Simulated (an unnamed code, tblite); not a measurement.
Cost and result up the ladder for MoO2(CH3)2 (C₂H₆MoO₂) (11 atoms). The state is a singlet with charge 0. Geometry: r2SCAN-D4/def2-SVP.

```csv
atom,x (Å),y (Å),z (Å)
Mo1,0.677,0.053,-0.407
O2,1.286,1.469,-1.092
O3,1.722,-1.234,-0.718
C4,-1.181,-0.367,-1.283
H5,-1.121,-0.451,-2.381
H6,-1.877,0.453,-1.032
H7,-1.562,-1.321,-0.877
C8,0.541,0.317,1.668
H9,0.087,-0.591,2.105
H10,-0.098,1.194,1.877
H11,1.525,0.477,2.139
```

The unnamed code on 4 threads of Arm Neoverse V2 on a shared host; xTB runs through tblite. Times are rough, summed over both states, and most runs start from the orbitals of an earlier one. PBE0-D4/def2-TZVP serves as the yardstick here, not as an exact answer. The other state is a doublet.

In the def2 sets Mo takes a core potential; there is no spin–orbit coupling. The xTB rows come from tblite.

Raw xTB energies of ions are shifted by several eV.

| level | functions | wall time | vertical IE (eV) | difference from PBE0-D4/def2-TZVP (eV) |
| --- | --- | --- | --- | --- |
| GFN2-xTB | 31 | – | 14.37 | 3.82 |
| GFN1-xTB | 37 | – | 15.25 | 4.70 |
| PBE-D4/def2-TZVP | 200 | 6 s | 10.17 | -0.38 |
| r2SCAN-D4/def2-TZVP (with forces) | 200 | 15 s | 10.31 | -0.24 |
| PBE0-D4/def2-TZVP | 200 | 16 s | 10.55 | 0.00 |
